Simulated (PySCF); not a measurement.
Spectrum to structure. Computed with TDDFT wB97X-D/def2-SVPD, vertical, gas phase, core orbitals frozen in the response in PySCF 2.14.0, density-fitted response routines. Geometries: GFN2-xTB, one conformer each.

| state | E (eV) | f |
| --- | --- | --- |
| S1 | 5.46 | 0.0022 |
| S2 | 6.02 | 0.092 |
| S3 | 6.46 | 0.078 |
| S4 | 6.55 | 0.044 |
| S5 | 6.78 | 0.0004 |
| S6 | 7.18 | 0.662 |
| S7 | 7.19 | 0.439 |
| S8 | 7.48 | 0.0087 |

Orbital energies (eV): HOMO-3 -11.57, HOMO-2 -9.39, HOMO-1 -9.20, HOMO -8.57, LUMO 1.43, LUMO+1 1.45, LUMO+2 2.42.

Question: Which candidate is it? All have the formula C7H9N.
A. `NCc1ccccc1`
B. `C1C(=C(C1)C#N)CC`
C. `CC(C#N)=C1CCC1`

Answer: A. Its S1, at 5.46 eV, is the lowest among the candidates; the nearest of the others has S1 at 5.93 eV. S1 is HOMO→LUMO (47%), HOMO-1→LUMO+1 (38%), HOMO-2→LUMO (14%). Löwdin shares by element: HOMO nitrogen 41%, carbon 31% or more (atoms not listed hold the other 28%); LUMO (one of a set within 0.03 eV) carbon 72% or more (atoms not listed hold the other 28%). At the same level the other candidates give, for their lowest levels:
- `CC(C#N)=C1CCC1`: 5.97 eV (f 0.449); 6.72 eV (f 0.000); 6.88 eV (f 0.000); 7.09 eV (f 0.002); 7.12 eV (f 0.000); T1 3.67 eV; HOMO -9.07, LUMO 0.70 eV
- `CCC1=C(C#N)CC1`: 5.93 eV (f 0.342); 6.37 eV (f 0.000); 6.62 eV (f 0.000); 7.11 eV (f 0.003); 7.21 eV (f 0.001); T1 3.66 eV; HOMO -9.19, LUMO 0.62 eV

Shape of the structure used: `[NH2:1][CH2:2][c:3]1[cH:4][cH:5][cH:6][cH:7][cH:8]1`: N1–C2–C3–C4 -88°, H–N1–C2–C3 59°, H–N1–C2–C3 -59°.
Triplets come from the Tamm–Dancoff approximation.

Cost: 3 timed runs behind this (TDDFT wB97X-D/def2-SVPD; inputs of 17 atoms) took 38 to 82 s of wall time each, on one thread of Arm Neoverse V2 (where recorded). Some hosts were shared, so the times are rough.
